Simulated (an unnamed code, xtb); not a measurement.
One start, two levels: C2H5Si (intended: SMILES [CH2][Si]C), every atom displaced at random, sigma 0.10 A.

```xyz
8

C      0.2201     1.4072    -1.2286
Si     0.5006     0.7883     0.5499
C     -0.1855    -1.0780     1.0375
H      0.8551     2.0613    -1.6282
H     -0.8657     1.2216    -1.6116
H     -1.1153    -1.1388     1.1677
H      0.1859    -1.7386    -0.1211
H      0.4047    -1.5230     1.8344
```
Charge 0, spin multiplicity 2.

With GFN2-xTB (xtb) the first stationary point (minimum) lies 43.4 kcal/mol below the start; the intended bonds are there; point group C1.

**Question.** What does PBE-D3(BJ)/def2-TZVP, unrestricted in the unnamed code give from the same start?

**Answer.** The same connectivity: the first stationary point (minimum) lies 49.5 kcal/mol below the start; the intended bonds are there; point group Cs.
Bond lengths (Å): C1–Si2 1.719, C1–H4 1.090, C1–H5 1.095, Si2–C3 1.893, C3–H6 1.098, C3–H7 1.101, C3–H8 1.098; angles (°): Si2–C1–H4 123.4, Si2–C1–H5 120.5, H4–C1–H5 116.2, C1–Si2–C3 122.6, Si2–C3–H6 111.1, Si2–C3–H7 107.6, Si2–C3–H8 111.1, H6–C3–H7 109.2, H6–C3–H8 108.4, H7–C3–H8 109.2. GFN2-xTB: This xTB method has no spin polarisation; the multiplicity only sets the occupations.
PBE-D3(BJ): <S²> = 0.76. Bonds are judged by distance (1.2 times the sum of covalent radii, 1.32 for bridging hydrogen, 1.5 where pieces are held stiffly; atoms across a flat four-ring of two O, N, S or halogen bridges, and doubly bridged s-block atoms, are not joined).
